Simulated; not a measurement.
A set of 12 reactions (ligand exchange), with CCSD(T)/CBS values in kJ/mol:

```
                                                                       reaction      ΔE
                             `O[SiH](P)S` + `N=C(O)O` → `OC(O)=NP` + `O[SiH2]S`    36.8
                         `O[SiH2]O` + `[NH2][AlH2]` → `O[SiH2][NH][AlH2]` + H₂O    37.0
`C[N]([GeH3])[InH2]` + `[NH2][GaH][OH]` → `[OH][GaH][NH][InH2]` + `C[NH][GeH3]`    -0.3
                       `C[Se][GeH3]` + `CC(=O)O` → `CC(=O)[O][GeH3]` + `C[SeH]`    24.2
                    `[NH2][AlH][CH]1CC1` + CH₃NH₂ → `C[NH][AlH][NH2]` + `C1CC1`   -84.3
                  `N=C[SiH2]F` + `CN[SiH](O)O` → `CN([SiH2]F)[SiH](O)O` + `C=N`   -85.0
    `O[SiH](O)[Si](F)(F)F` + `[OH][GeH3]` → `O[SiH](O)[O][GeH3]` + `F[SiH](F)F`  -168.1
               `B[Si](F)(F)[SiH3]` + `C=NC=N` → `C=N/C=N/[SiH3]` + `B[SiH](F)F`   -47.1
             `Cl[SiH](Cl)C[CH2][GeH3]` + H₂Se → `[GeH3][SeH]` + `CC[SiH](Cl)Cl`   -74.8
          `C[SiH](F)[SiH2]O` + `[NH2][AlH2]` → `O[SiH2][NH][AlH2]` + `C[SiH2]F`   -92.0
                                  `CN(C)[SiH2]S` + `C=N` → `C=N[SiH2]S` + `CNC`    21.8
                                      `N=C[SiH2]F` + `BO` → `BO[SiH2]F` + `C=N`  -112.6
```

Program: an electronic-structure code. Geometries: PBE0-D4/def2-TZVP. ΔE: electronic, gas phase. CCSD(T)/CBS adds triple-zeta CCSD(T) − MP2 to the extrapolated MP2 energy (def2 sets, frozen cores). This one scheme is used for every species. DFT in def2-TZVPP. B3LYP here is the variant with VWN-RPA as its local correlation; programs differ in this. Elements past krypton have def2 core potentials. For Ga, Ge, In, Se outer-core shells are correlated without core-valence functions, which leaves a few kJ/mol of doubt a bond. Scalar relativity is left out up to krypton. One conformer a species, not always the lowest.

(1) Give the mean, mean absolute and largest difference (level minus CCSD(T)/CBS, kJ/mol) for: PBE-D4, r2SCAN-D4, PBE0-D4, B3LYP-D4, ωB97X-V, ωB97M-V, B2PLYP, B3LYP, HF/def2-TZVPP, SCS-MP2/def2-TZVPP, CCSD/def2-TZVPP, MP2/def2-QZVPP, MP2/CBS(def2), CCSD/CBS(def2). (An estimate is asked.)

The largest T1 diagnostic in the set is 0.016, for `[OH][GaH][NH][InH2]` (customary mark 0.02).

CCSD(T)/CBS is a level of theory with its own doubt, and the functionals carry their triple-zeta basis error, so these figures describe this set and don't rank the functionals.

## Answers

(1) Computed: 
| level | mean | mean absolute | largest |
| --- | --- | --- | --- |
| PBE-D4 | 9.8 | 11.3 | 33.7 |
| r2SCAN-D4 | 1.8 | 4.6 | -7.7 |
| PBE0-D4 | 5.7 | 7.9 | 21.0 |
| B3LYP-D4 | 1.0 | 3.9 | 10.4 |
| ωB97X-V | 0.6 | 3.8 | 8.9 |
| ωB97M-V | -0.8 | 2.3 | 4.6 |
| B2PLYP | -2.2 | 4.5 | -9.5 |
| B3LYP | -0.1 | 7.2 | -14.7 |
| HF/def2-TZVPP | -11.5 | 14.2 | -22.3 |
| SCS-MP2/def2-TZVPP | -5.1 | 5.8 | -13.1 |
| CCSD/def2-TZVPP | -2.2 | 2.7 | -5.5 |
| MP2/def2-QZVPP | -3.6 | 3.9 | -13.5 |
| MP2/CBS(def2) | -2.8 | 3.7 | -13.2 |
| CCSD/CBS(def2) | -1.2 | 1.7 | -3.6 |

Wall times of runs on species here (3 to 15 atoms): PBE-D4/def2-TZVPP single point (43 runs), 0.25 to 11 s each on 2 to 4 threads, plus one NVIDIA H100 GPU for 4 of the runs; B3LYP-D4/def2-TZVPP single point (43 runs), 0.25 to 28 s each on 2 to 4 threads, plus one NVIDIA H100 GPU for 4 of the runs; B97M-V/def2-TZVPP single point (36 runs), 0.55 to 25 s each on 2 to 4 threads, plus one NVIDIA H100 GPU for 2 of the runs; MP2/def2-QZVPP single point (37 runs), 4.9 to 74 s each on 2 to 4 threads, plus one NVIDIA H100 GPU for 6 of the runs; CCSD(T)/def2-QZVPP single point (6 runs), 1.4 to 77 s each on 2 to 4 threads; PBE0-D4/def2-TZVP vibrational analysis (35 runs), 0.8 s to 11 min each on 2 to 4 threads, plus one NVIDIA H100 GPU for 2 of the runs. They ran on various AMD EPYC, Arm Neoverse and Intel Xeon processors (where recorded). Some hosts and some GPUs were shared, and the program was a development build.
